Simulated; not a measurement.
Mn, configuration [Ar] 3d5 4s2 (the NIST ground configuration). All-electron calculation, Dirac Kohn-Sham, PBEsol, spin-unpolarised, spherical densities, finite nucleus; open shells fill j = l - 1/2 first; Fermi nuclear charge, rms radius 3.7057 fm. Program: a radial shooting solver on a logarithmic mesh with Libxc functionals.

Radial electron density D(r) = 4 pi r^2 rho(r):

r (bohr)  D(r) (e/bohr)
0.007823          5.855
0.01027           8.848
0.01348           12.87
0.01755           17.67
0.02304           23.01
0.03024           27.63
0.03969           30.02
0.0521            29.13
0.06838           25.78
0.08975           23.25
0.1178            25.07
0.1546            30.51
0.203             33.07
0.2664            27.13
0.3497            16.66
0.459             11.60
0.6025            13.65
0.7908            14.63
1.038             10.49
1.352             5.397
1.774             2.464
2.329             1.417
3.057            0.8829
4.012            0.4186
5.266            0.1247
6.912           0.02124
9.073          0.001761

D(r) has 3 maxima, at r = 0.0423, 0.195, 0.730 bohr, and minima at 0.0934, 0.470 bohr, inside which lie 2.12, 10.62 electrons.

Cost: the calculation behind this took 0.1 s of wall time on one thread (processor not recorded).
